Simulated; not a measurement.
Consider the isomerisation: `CC(N)[SiH2]F` → `C[SiH2]NCF`.

Calculated with an electronic-structure code (gas phase, PBE0-D4/def2-TZVP geometries, no zero-point term in ΔE). CCSD(T)/CBS adds triple-zeta CCSD(T) − MP2 to the extrapolated MP2 energy (def2 sets, frozen cores). DFT in def2-TZVPP. B3LYP here is the variant with VWN-RPA as its local correlation; programs differ in this. Each species was taken in one conformer, which may not be the lowest.

(1) Is it downhill or uphill in electronic energy at CCSD(T)/CBS, and by how much? (Best estimate.)

(2) What do these levels give: B3LYP-D4, ωB97X-V, PBE, PBE0, B3LYP, HF/def2-TZVPP, MP2/def2-TZVPP, SCS-MP2/def2-TZVPP, CCSD/def2-TZVPP, CCSD(T)/def2-TZVPP, SCS-MP2/def2-QZVPP, MP2/CBS(def2)? (Estimate.)

Largest T1 diagnostic among the species: 0.011.

## Answers

(1) The calculation gave: Uphill: ΔE = +19.5 kcal/mol.

(2) The calculation gave: B3LYP-D4 16.9, ωB97X-V 16.9, PBE 16.5, PBE0 16.9, B3LYP 16.5, HF/def2-TZVPP 16.6, MP2/def2-TZVPP 19.7, SCS-MP2/def2-TZVPP 19.1, CCSD/def2-TZVPP 18.5, CCSD(T)/def2-TZVPP 18.5, SCS-MP2/def2-QZVPP 19.8, MP2/CBS(def2) 20.7 kcal/mol.

In def2-TZVPP, CCSD(T) changes the Hartree–Fock value by +1.9 kcal/mol (the triples alone add +0.0 kcal/mol) and MP2 changes it by +3.1 kcal/mol.

Wall-clock times of runs on species here (13 atoms): PBE0-D4/def2-TZVPP single point (2 runs), 2.3 to 3.6 s each; CCSD(T)/def2-TZVPP single point (2 runs), 2.1 to 4.9 min each. They ran on 4 threads of Arm Neoverse V1 or Intel Xeon Platinum 8488C. The hosts were shared, and the program was a development build.
